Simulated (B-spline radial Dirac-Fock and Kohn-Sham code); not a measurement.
# X-ray scattering factor of Ru³⁺

System: ruthenium as Ru³⁺, [Kr] 4d5.

Input file task.json (cfg lists n, l and occupation; rrms is the nuclear radius in fm):

```json
{"items": [{
  "Z": 44,
  "q": 3,
  "cfg": [[1, 0, 2], [2, 0, 2], [2, 1, 6], [3, 0, 2], [3, 1, 6], [3, 2, 10], [4, 0, 2], [4, 1, 6], [4, 2, 5]],
  "A": 102,
  "rrms": 4.4809,
  "do": ["scatter"],
  "s": [0.0, 0.05, 0.06, 0.07, 0.09, 0.11, 0.14, 0.18, 0.22, 0.28, 0.35, 0.44, 0.55, 0.69, 0.87, 1.09, 1.37, 1.71, 2.15, 2.7, 3.39, 4.26, 5.34],
  "pz": [0, 0.1, 0.2, 0.3, 0.4, 0.5, 0.6, 0.8, 1.0, 1.2, 1.4, 1.6, 1.8, 2.0, 2.5, 3.0, 4.0, 5.0, 7.0, 10.0, 15.0, 20.0, 30.0, 40.0, 60.0, 100.0],
  "hv_scatter": [1000, 5000, 10000, 17479.3, 20000, 30000, 100000, 200000]
}]}
```

Run with: `python xray_run.py task.json out`

Calculated with a radial atomic solver, using configuration-average Dirac-Fock orbitals. f₀ is the Fourier transform of the spherical electron density, S the Waller-Hartree incoherent function, and s = sin θ/λ. The electron scattering factor follows from the Mott-Bethe formula f_e = 0.023934 Å⁻¹·(Z − f₀)/s².

```
s (Å⁻¹)      f₀       S  f_e (Å)  tabulated f₀
      0  41.000   0.000        –        41.000
   0.05  40.524   0.508   33.283        40.517
   0.06  40.318   0.722   24.476        40.309
   0.07  40.080   0.967   19.149        40.067
   0.09  39.508   1.537   13.274        39.489
   0.11  38.823   2.193   10.240        38.798
   0.14  37.622   3.275    7.788        37.589
   0.18  35.794   4.787    6.062        35.757
   0.22  33.835   6.273    5.027        33.804
   0.28  30.903   8.361    3.998        30.891
   0.35  27.789  10.592    3.167        27.798
   0.44  24.507  13.218    2.410        24.520
   0.55  21.510  16.049    1.779        21.516
   0.69  18.722  18.961    1.271        18.717
   0.87  15.846  21.804    0.890        15.807
   1.09  12.755  24.568    0.629        12.712
   1.37   9.605  27.453    0.439         9.622
   1.71   7.215  30.182    0.301         7.243
   2.15   5.716  32.725    0.198         5.688
    2.7   4.714  34.889    0.129         4.670
   3.39   3.650  36.692    0.084         3.662
   4.26   2.546  38.080    0.055         2.564
   5.34   1.735  39.019    0.035         1.680
```

Tabulated f₀: the analytical fit of Waasmaier and Kirfel, Acta Cryst. A51, 416 (1995). These are calculations too.

f₀ starts at the number of electrons, 41, and has fallen to half at s ≈ 0.60 Å⁻¹. The sum of ⟨r²⟩ over the electrons is 26.26 bohr². For an ion f_e diverges as s goes to zero, because of the net charge.
